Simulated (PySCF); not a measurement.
PySCF input file for C2H6BF2N, SMILES FB(NCC)F, PBE/def2-TZVP. Geometry: PBE0-D3(BJ)/def2-SVP. This is a generated structure with no PubChem entry under its InChIKey; it may be hypothetical. One conformer was computed; it need not be the lowest.

```python
import numpy as np
from pyscf import gto, scf, dft, lo
from pyscf.data import radii
from pyscf.prop.polarizability import rks as pol

mol = gto.M(
    atom='''
    C    -2.47188176   -0.29418813   -0.16331831
    C    -1.11665328   -0.83318796   -0.59062830
    N    -0.09250176    0.18476288   -0.65688163
    B     1.00329890    0.30122575    0.19708299
    F     1.22348076   -0.58439014    1.16631241
    F     1.87016907    1.30277678    0.06788571
    H    -2.41287347    0.16356668    0.83583459
    H    -2.83549825    0.47425846   -0.86453633
    H    -3.22295996   -1.09819864   -0.13151620
    H    -0.77624027   -1.59996023    0.12079514
    H    -1.20762210   -1.33885551   -1.56860893
    H    -0.22542648    0.89849707   -1.36331542
    ''',
    basis='def2-TZVP',
    charge=0,
    spin=0,
    max_memory=1600,
    verbose=4,
)
mf = dft.RKS(mol, xc='pbe').density_fit(auxbasis='def2-universal-jkfit')
mf.grids.level = 3
mf.conv_tol = 1e-10
mf.max_cycle = 100
mf.kernel()
mf.analyze()

# [left out here: the lines that compute and print the populations, bond orders and multipoles]
```

Output:

```
[...]
MO #175 energy= 4.19960673310647   occ= 0
MO #176 energy= 4.24213163465028   occ= 0
MO #177 energy= 4.26828695688505   occ= 0
MO #178 energy= 4.32606960656187   occ= 0
MO #179 energy= 4.37602675143991   occ= 0
MO #180 energy= 4.43208387931622   occ= 0
MO #181 energy= 4.54664473079404   occ= 0
MO #182 energy= 4.6306978058068    occ= 0
MO #183 energy= 4.67232689247111   occ= 0
MO #184 energy= 4.69886369436013   occ= 0
MO #185 energy= 4.88857119755973   occ= 0
MO #186 energy= 4.9242610533999    occ= 0
MO #187 energy= 5.04720032337028   occ= 0
MO #188 energy= 5.11792195703597   occ= 0
MO #189 energy= 5.22406166580925   occ= 0
MO #190 energy= 5.32780681712386   occ= 0
MO #191 energy= 5.41655971981442   occ= 0
MO #192 energy= 5.64542486815963   occ= 0
MO #193 energy= 6.71932325877743   occ= 0
MO #194 energy= 6.72511570356352   occ= 0
MO #195 energy= 6.74288261693432   occ= 0
MO #196 energy= 6.74366665663021   occ= 0
MO #197 energy= 6.78376946815006   occ= 0
MO #198 energy= 6.86036438819992   occ= 0
MO #199 energy= 6.8763890589686    occ= 0
MO #200 energy= 6.91208508733501   occ= 0
MO #201 energy= 6.9846424338443    occ= 0
MO #202 energy= 6.9851373279139    occ= 0
MO #203 energy= 7.05487662650154   occ= 0
MO #204 energy= 7.10987198305095   occ= 0
MO #205 energy= 7.21419109069434   occ= 0
MO #206 energy= 7.44093091587955   occ= 0
MO #207 energy= 8.16575206249279   occ= 0
MO #208 energy= 8.28070707899933   occ= 0
MO #209 energy= 8.28433213278367   occ= 0
MO #210 energy= 8.28840626430536   occ= 0
MO #211 energy= 8.57807272617032   occ= 0
MO #212 energy= 8.66120630713829   occ= 0
MO #213 energy= 8.73364014398165   occ= 0
MO #214 energy= 8.75427458561918   occ= 0
MO #215 energy= 8.79091678705762   occ= 0
MO #216 energy= 9.09453535266397   occ= 0
MO #217 energy= 15.8705661896853   occ= 0
MO #218 energy= 22.0072725274933   occ= 0
MO #219 energy= 22.2188386592489   occ= 0
MO #220 energy= 31.9716806902489   occ= 0
MO #221 energy= 56.5624312587699   occ= 0
MO #222 energy= 56.7951122076643   occ= 0
 ** Mulliken pop on meta-lowdin orthogonal AOs  **
 ** Mulliken pop  **
pop of  0 C 1s            1.99985
pop of  0 C 2s            1.03886
pop of  0 C 3s            0.00225
pop of  0 C 4s            0.00113
pop of  0 C 5s            0.00005
pop of  0 C 2px           1.05026
pop of  0 C 2py           1.11961
pop of  0 C 2pz           1.12483
pop of  0 C 3px           0.00249
pop of  0 C 3py           0.00259
pop of  0 C 3pz           0.00179
pop of  0 C 4px           0.00038
pop of  0 C 4py           0.00023
pop of  0 C 4pz           0.00022
pop of  0 C 3dxy          0.00111
pop of  0 C 3dyz          0.00092
pop of  0 C 3dz^2         0.00080
pop of  0 C 3dxz          0.00029
pop of  0 C 3dx2-y2       0.00046
pop of  0 C 4dxy          0.00028
pop of  0 C 4dyz          0.00016
pop of  0 C 4dz^2         0.00017
pop of  0 C 4dxz          0.00012
pop of  0 C 4dx2-y2       0.00011
pop of  0 C 4f-3          0.00036
pop of  0 C 4f-2          0.00023
pop of  0 C 4f-1          0.00081
pop of  0 C 4f+0          0.00028
pop of  0 C 4f+1          0.00003
pop of  0 C 4f+2          0.00005
pop of  0 C 4f+3          0.00035
pop of  1 C 1s            1.99985
pop of  1 C 2s            0.99508
pop of  1 C 3s            0.00233
pop of  1 C 4s            0.00060
pop of  1 C 5s            0.00004
pop of  1 C 2px           0.95156
pop of  1 C 2py           0.99605
pop of  1 C 2pz           1.13171
pop of  1 C 3px           0.00366
pop of  1 C 3py           0.00306
pop of  1 C 3pz           0.00258
pop of  1 C 4px           0.00046
pop of  1 C 4py           0.00053
pop of  1 C 4pz           0.00034
pop of  1 C 3dxy          0.00148
pop of  1 C 3dyz          0.00132
pop of  1 C 3dz^2         0.00115
pop of  1 C 3dxz          0.00094
pop of  1 C 3dx2-y2       0.00148
pop of  1 C 4dxy          0.00015
pop of  1 C 4dyz          0.00026
pop of  1 C 4dz^2         0.00021
pop of  1 C 4dxz          0.00015
pop of  1 C 4dx2-y2       0.00021
pop of  1 C 4f-3          0.00028
pop of  1 C 4f-2          0.00026
pop of  1 C 4f-1          0.00068
pop of  1 C 4f+0          0.00023
pop of  1 C 4f+1          0.00004
pop of  1 C 4f+2          0.00007
pop of  1 C 4f+3          0.00023
pop of  2 N 1s            1.99989
pop of  2 N 2s            1.21836
pop of  2 N 3s            0.00217
pop of  2 N 4s            0.00083
pop of  2 N 5s            0.00003
pop of  2 N 2px           1.35767
pop of  2 N 2py           1.31414
pop of  2 N 2pz           1.42400
pop of  2 N 3px           0.00414
pop of  2 N 3py           0.00516
pop of  2 N 3pz           0.00569
pop of  2 N 4px           0.00028
pop of  2 N 4py           0.00057
pop of  2 N 4pz           0.00042
pop of  2 N 3dxy          0.00091
pop of  2 N 3dyz          0.00149
pop of  2 N 3dz^2         0.00026
pop of  2 N 3dxz          0.00153
pop of  2 N 3dx2-y2       0.00060
pop of  2 N 4dxy          0.00015
pop of  2 N 4dyz          0.00015
pop of  2 N 4dz^2         0.00008
pop of  2 N 4dxz          0.00022
pop of  2 N 4dx2-y2       0.00013
pop of  2 N 4f-3          0.00019
pop of  2 N 4f-2          0.00028
pop of  2 N 4f-1          0.00032
pop of  2 N 4f+0          0.00018
pop of  2 N 4f+1          0.00033
pop of  2 N 4f+2          0.00069
pop of  2 N 4f+3          0.00025
pop of  3 B 1s            1.99951
pop of  3 B 2s            0.59516
pop of  3 B 3s            0.01023
pop of  3 B 4s            0.00046
pop of  3 B 5s            0.00099
pop of  3 B 2px           0.62725
pop of  3 B 2py           0.53816
pop of  3 B 2pz           0.59555
pop of  3 B 3px           0.01451
pop of  3 B 3py           0.01751
pop of  3 B 3pz           0.01464
pop of  3 B 4px           0.00148
pop of  3 B 4py           0.00180
pop of  3 B 4pz           0.00128
pop of  3 B 3dxy          0.00271
pop of  3 B 3dyz          0.00275
pop of  3 B 3dz^2         0.00503
pop of  3 B 3dxz          0.00287
pop of  3 B 3dx2-y2       0.00464
pop of  3 B 4dxy          0.00071
pop of  3 B 4dyz          0.00049
pop of  3 B 4dz^2         0.00058
pop of  3 B 4dxz          0.00051
pop of  3 B 4dx2-y2       0.00053
pop of  3 B 4f-3          0.00038
pop of  3 B 4f-2          0.00058
pop of  3 B 4f-1          0.00046
pop of  3 B 4f+0          0.00037
pop of  3 B 4f+1          0.00031
pop of  3 B 4f+2          0.00062
pop of  3 B 4f+3          0.00036
pop of  4 F 1s            1.99995
pop of  4 F 2s            1.77244
pop of  4 F 3s            0.00297
pop of  4 F 4s            0.00082
pop of  4 F 5s            0.00003
pop of  4 F 2px           1.89360
pop of  4 F 2py           1.81733
pop of  4 F 2pz           1.79384
pop of  4 F 3px           0.00242
pop of  4 F 3py           0.00130
pop of  4 F 3pz           0.00099
pop of  4 F 4px           0.00013
pop of  4 F 4py           0.00027
pop of  4 F 4pz           0.00025
pop of  4 F 3dxy          0.00077
pop of  4 F 3dyz          0.00351
pop of  4 F 3dz^2         0.00157
pop of  4 F 3dxz          0.00089
pop of  4 F 3dx2-y2       0.00105
pop of  4 F 4dxy          0.00009
pop of  4 F 4dyz          0.00058
pop of  4 F 4dz^2         0.00019
pop of  4 F 4dxz          0.00010
pop of  4 F 4dx2-y2       0.00015
pop of  4 F 4f-3          0.00002
pop of  4 F 4f-2          0.00006
pop of  4 F 4f-1          0.00015
pop of  4 F 4f+0          0.00004
pop of  4 F 4f+1          0.00002
pop of  4 F 4f+2          0.00011
pop of  4 F 4f+3          0.00002
pop of  5 F 1s            1.99995
pop of  5 F 2s            1.77181
pop of  5 F 3s            0.00308
pop of  5 F 4s            0.00088
pop of  5 F 5s            0.00003
pop of  5 F 2px           1.81849
pop of  5 F 2py           1.79444
pop of  5 F 2pz           1.89245
pop of  5 F 3px           0.00146
pop of  5 F 3py           0.00099
pop of  5 F 3pz           0.00235
pop of  5 F 4px           0.00022
pop of  5 F 4py           0.00029
pop of  5 F 4pz           0.00014
pop of  5 F 3dxy          0.00368
pop of  5 F 3dyz          0.00079
pop of  5 F 3dz^2         0.00127
pop of  5 F 3dxz          0.00070
pop of  5 F 3dx2-y2       0.00146
pop of  5 F 4dxy          0.00062
pop of  5 F 4dyz          0.00008
pop of  5 F 4dz^2         0.00022
pop of  5 F 4dxz          0.00007
pop of  5 F 4dx2-y2       0.00015
pop of  5 F 4f-3          0.00009
pop of  5 F 4f-2          0.00005
pop of  5 F 4f-1          0.00006
pop of  5 F 4f+0          0.00003
pop of  5 F 4f+1          0.00005
pop of  5 F 4f+2          0.00000
pop of  5 F 4f+3          0.00014
pop of  6 H 1s            0.87425
pop of  6 H 2s            0.00397
pop of  6 H 3s            0.00244
pop of  6 H 2px           0.00005
pop of  6 H 2py           0.00015
pop of  6 H 2pz           0.00047
pop of  7 H 1s            0.88270
pop of  7 H 2s            0.00372
pop of  7 H 3s            0.00228
pop of  7 H 2px           0.00015
pop of  7 H 2py           0.00032
pop of  7 H 2pz           0.00022
pop of  8 H 1s            0.87405
pop of  8 H 2s            0.00383
pop of  8 H 3s            0.00236
pop of  8 H 2px           0.00034
pop of  8 H 2py           0.00031
pop of  8 H 2pz           0.00005
pop of  9 H 1s            0.86677
pop of  9 H 2s            0.00444
pop of  9 H 3s            0.00270
pop of  9 H 2px           0.00014
pop of  9 H 2py           0.00042
pop of  9 H 2pz           0.00032
pop of  10 H 1s           0.88490
pop of  10 H 2s           0.00384
pop of  10 H 3s           0.00254
pop of  10 H 2px          0.00015
pop of  10 H 2py          0.00026
pop of  10 H 2pz          0.00056
pop of  11 H 1s           0.74631
pop of  11 H 2s           0.00527
pop of  11 H 3s           0.00429
pop of  11 H 2px          0.00047
pop of  11 H 2py          0.00075
pop of  11 H 2pz          0.00086
 [note: PySCF takes these on meta-Lowdin orbitals]
 ** Mulliken atomic charges  **
charge of    0C =     -0.35108
charge of    1C =     -0.09699
charge of    2N =     -0.34110
charge of    3B =      0.55755
charge of    4F =     -0.29566
charge of    5F =     -0.29606
charge of    6H =      0.11867
charge of    7H =      0.11061
charge of    8H =      0.11906
charge of    9H =      0.12519
charge of   10H =      0.10775
charge of   11H =      0.24205
Dipole moment(X, Y, Z, Debye): -2.23895, -0.26561, -1.52222
Mulliken charges [-0.3455 -0.0992 -0.2558  0.3852 -0.2385 -0.2268  0.1219  0.1064  0.115
  0.1242  0.1054  0.2076] spin [0. 0. 0. 0. 0. 0. 0. 0. 0. 0. 0. 0.]
lowdin charges [-0.3201 -0.3059  0.1844 -1.0862  0.3387  0.3357  0.1258  0.1204  0.1256
  0.1474  0.1313  0.2028] spin [0. 0. 0. 0. 0. 0. 0. 0. 0. 0. 0. 0.]
meta_lowdin charges [-0.3511 -0.097  -0.3411  0.5576 -0.2957 -0.2961  0.1187  0.1106  0.1191
  0.1252  0.1078  0.242 ] spin [0. 0. 0. 0. 0. 0. 0. 0. 0. 0. 0. 0.]
IAO charges [-0.4362 -0.1457 -0.4428  0.6674 -0.3238 -0.3238  0.1483  0.1396  0.1483
  0.155   0.1371  0.2767] spin [0. 0. 0. 0. 0. 0. 0. 0. 0. 0. 0. 0.]
bond order C1-C2: Mayer 1.009, Wiberg (Lowdin) 1.320
bond order C1-N3: Mayer -0.009, Wiberg (Lowdin) 0.127
bond order C2-N3: Mayer 0.929, Wiberg (Lowdin) 1.274
bond order C2-B4: Mayer 0.039, Wiberg (Lowdin) 0.241
bond order N3-B4: Mayer 1.377, Wiberg (Lowdin) 1.715
bond order N3-F5: Mayer 0.006, Wiberg (Lowdin) 0.101
bond order B4-F5: Mayer 1.197, Wiberg (Lowdin) 2.063
bond order N3-F6: Mayer 0.007, Wiberg (Lowdin) 0.107
bond order B4-F6: Mayer 1.193, Wiberg (Lowdin) 2.071
bond order C1-H7: Mayer 0.964, Wiberg (Lowdin) 0.902
bond order C1-H8: Mayer 0.968, Wiberg (Lowdin) 0.904
bond order C1-H9: Mayer 0.958, Wiberg (Lowdin) 0.901
bond order C2-H10: Mayer 0.951, Wiberg (Lowdin) 0.841
bond order C2-H11: Mayer 0.953, Wiberg (Lowdin) 0.859
bond order N3-H12: Mayer 0.911, Wiberg (Lowdin) 0.827
bond order B4-H12: Mayer 0.023, Wiberg (Lowdin) 0.136
dipole / D [-2.2389 -0.2656 -1.5222] traceless quadrupole (Buckingham) / D A [[-2.3557 -1.1876 -0.6741]
 [-1.1876  0.3525 -0.3269]
 [-0.6741 -0.3269  2.0032]]
ESP charges [-0.4412  0.4356 -0.7593  0.6331 -0.2489 -0.2788  0.127   0.1085  0.0952
 -0.0036 -0.0283  0.3607]
Isotropic polarizability 48.4622190602
Polarizability anisotropy 11.7249860186
 [note: in bohr^3; this printed anisotropy uses only the diagonal elements and so depends on the axes. The off-diagonal elements (xy 4.54, xz 4.00, yz -0.41) make the true, rotation-invariant anisotropy larger]
```

The calculation finished and met its thresholds.

Cost: around 90 core-seconds (rough).
